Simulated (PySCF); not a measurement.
C₆H₆N, doublet, geometry from GFN2-xTB.

Input for PySCF:
```python
from pyscf import gto, scf, dft

mol = gto.M(
    atom='''
N     2.258485    0.304545    0.094640
C     0.894261    0.111235   -0.000301
C     0.380320   -1.039380   -0.621763
C    -0.967105   -1.215330   -0.621233
C    -1.878543   -0.362519   -0.070139
C    -1.365894    0.782331    0.538051
C    -0.004771    1.011533    0.571766
H     2.563203    1.251584    0.254737
H     2.826851   -0.209266   -0.559429
H     1.056058   -1.748037   -1.078900
H    -2.940455   -0.548618   -0.095845
H    -2.044102    1.494031    0.987417
H     0.379440    1.901267    1.051251
''',
    basis='6-31g',
    charge=0,
    spin=1,
    verbose=4,
)

mf = dft.UKS(mol)
mf.xc = 'pbe0'
mf.kernel()
mf.analyze()
```

Q: What does this run give for the HOMO energy, total energy, nuclear repulsion energy?

A: 
The HOMO energy is -5.71 eV. The total energy is -7796.2428 eV and the nuclear repulsion energy comes out as 263.3046 Eh.

These values belong to the state on which the SCF converged, which isn't shown to be the lowest.
